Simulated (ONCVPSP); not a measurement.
## revPBE ONCV dataset for copper, scalar-relativistic all-electron reference.

```json
{"Element": "Cu (Z = 29)", "Generator": "ONCVPSP 4.0.1", "Type": "optimised norm-conserving Vanderbilt (ONCV)", "Functional": "revPBE", "Relativity": "scalar-relativistic", "Frozen core": "[Ar]", "Valence charge": "11", "Reference configuration": "3d10 4s1", "Partial waves": "4s: rc 2.20 bohr, ncon 3, nbas 6, qcut 2.5 1/bohr, 2 projectors, debl 2.4 Ha; p scattering state at 0.22 Ha: rc 2.30 bohr, ncon 3, nbas 7, qcut 2.9 1/bohr, 1 projector; 3d: rc 1.55 bohr, ncon 4, nbas 8, qcut 10 1/bohr, 2 projectors, debl 3.8 Ha", "Local potential": "polynomial inside 1.40 bohr (lpopt 2, dvloc0 6 Ha)", "Core correction": "Teter function, fcfact 5, rcfact 1.65"}
```

All-electron outer shells of the reference configuration (revPBE, scalar-relativistic, ld1.x):

```csv
shell,level (eV),outermost node (bohr),outermost maximum (bohr)
3p,-72.11,0.26,0.62
3d,-4.96,–,0.60
4s,-4.51,0.89,2.27
```

Estimate the cutoffs (Ha) at which the residual kinetic energy of the hardest occupied pseudo-wave falls to 1 and 0.1 mHa per electron.

41 Ha and 46 Ha.

What does a ghost test show?

No bound ghost flagged; no localised positive-energy state flagged.

Which valence shell sets the plane-wave cutoff?

3d: 41 Ha for 1 mHa per electron, against 7 Ha for 4s.

Its largest configuration-test error is -48 meV (3d9 4s0). 1 of 4 tests not solved or not reliable.

Time and hardware: the ONCVPSP run behind this took 3.6 s of wall time on one thread (processor not recorded).
